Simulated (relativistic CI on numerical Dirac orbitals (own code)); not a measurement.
Radial Dirac CI calculation of No⁵⁺: levels, rates and radial parameters.

Command:

```sh
python run_levels.py task.json out
```

Input:

```
atom No  Z=102  charge=5  electrons=97
nucleus A=259  rms_radius_fm=5.8989
hamiltonian dirac-coulomb  breit=on  qed=on  c_scale=1
orbitals kli  potential=per-configuration
slater_scale 0.85
correlation p86
mixing on
configurations
  [Rn] 5f11
  [Xe] 4f14 5d10 5f13 6s2 6p4
  [Xe] 4f14 5d10 5f12 6s2 6p5
  [Rn] 5f9 6d2
end
```

Hardware: one thread of Neoverse-V1, on a shared host. Rates were computed among at most 60 levels.

Problem. How large is the problem, and how long does it take?

Solution. 8168 determinants at the lowest M give 8168 levels; 41 SCF iterations in all; about 230 s of CPU and 0.73 GiB at the peak.
